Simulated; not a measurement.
`CB(C)N` + `N[SiH3]` → `CB(C)N[SiH3]` + NH₃  (ligand exchange at a B–N bond)

Calculated with an electronic-structure code (gas phase, PBE0-D4/def2-TZVP geometries, no zero-point term in ΔE). CBS: MP2 limit from def2 TZ/QZ plus the TZ coupled-cluster correction, frozen cores. This one scheme is used for every species. DFT in def2-TZVPP. HSE06 is defined as in plane-wave codes. One conformer a species, not always the lowest.

Task: Is it downhill or uphill in electronic energy at CCSD(T)/CBS, and by how much? (Estimate.)

Result: Computed: Nearly level: ΔE = +0.3 kcal/mol.

Task: What do these levels give: LDA (SPW92), revPBE-D4, HSE06-D4, CAM-B3LYP-D4, r2SCANh, HF/def2-SVP? (Best estimate.)

Result: Computed: LDA (SPW92) 1.8, revPBE-D4 0.2, HSE06-D4 0.9, CAM-B3LYP-D4 1.5, r2SCANh 1.4, HF/def2-SVP 2.5 kcal/mol.

Largest T1 diagnostic among the species: 0.011.

Leaving LDA and LC-ωPBE aside and taking each functional with its dispersion term where it has one, the values, not all of them listed here, spread over 1.6 kcal/mol, from revPBE-D4 to B2PLYP. The D4 term adds −1.9 kcal/mol with B3LYP and −1.1 kcal/mol with PBE0; it sums over pairs of atoms, weighted by their polarisabilities, and B3LYP, whose exchange is more repulsive, gets the larger term. In def2-TZVPP, CCSD(T) changes the Hartree–Fock value by −2.1 kcal/mol (the triples alone add −0.4 kcal/mol) and MP2 changes it by −2.1 kcal/mol.

B3LYP here is the variant with VWN-RPA as its local correlation; programs differ in this.

Wall times of runs on species here (4 to 15 atoms): LC-wPBE/def2-TZVPP single point (3 runs), 0.7 to 4.9 s each on 2 to 4 threads; CAM-B3LYP-D4/def2-TZVPP single point (4 runs), 0.56 to 5.5 s each on 2 to 4 threads; HSE06-D4/def2-TZVPP single point, 4.3 s on 2 threads; PBE0-D4/def2-TZVP vibrational analysis (4 runs), 7.5 s to 4.8 min each on 2 to 4 threads. They ran on AMD EPYC 7R13 or Arm Neoverse V2 (where recorded). Some hosts were shared, and the program was a development build.
